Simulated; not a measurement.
Species: Th3+. Configuration: [Rn] 5f0.75 6d0.25 (fractional occupations, a model configuration). All-electron calculation, non-relativistic Kohn-Sham, PBEsol, spin-polarised, spherical densities, point nucleus; open shells are filled with parallel spins first (spin-orbit coupling, left out, can overturn this in heavy ions); relativity is left out, which matters for an element this heavy. Program: a radial shooting solver on a logarithmic mesh with Libxc functionals.

Unscreened Slater integrals over Kohn-Sham orbitals (cm^-1). They are taken over the spin-up orbitals.

integral    value
F0(6d,6d)   78136
F2(6d,6d)   42528
F4(6d,6d)   28845
F0(6d,5f)   93625
F2(6d,5f)   34359
F4(6d,5f)   19103
G1(6d,5f)   20136
G3(6d,5f)   15628
G5(6d,5f)   11942
F0(6d,6p)   87391
F2(6d,6p)   44616
G1(6d,6p)   51700
G3(6d,6p)   32733
F0(6d,6s)   90021
G2(6d,6s)   34648
F0(5f,5f)  143720
F2(5f,5f)   71775
F4(5f,5f)   46737
F6(5f,5f)   34235
F0(5f,6p)  115500
F2(5f,6p)   51780
G2(5f,6p)   33838
G4(5f,6p)   25238
F0(5f,6s)  124100
G3(5f,6s)   35118
F0(6p,6p)  102810
F2(6p,6p)   56714
F0(6p,6s)  107870
G1(6p,6s)   74321
F0(6s,6s)  114050

Derived for the open shells (J is the average intra-shell exchange parameter used in DFT+U). 5f: F4/F2 = 0.651, F6/F2 = 0.477, J = (286 F2 + 195 F4 + 250 F6)/6435 = 5936 cm^-1. 6d: Racah B = F2/49 - 5 F4/441 = 540.9 cm^-1, C = 35 F4/441 = 2289 cm^-1, C/B = 4.23, F4/F2 = 0.678, J = (F2 + F4)/14 = 5098 cm^-1.

Run time: the run behind this took 0.26 s of wall time on one thread (processor not recorded).
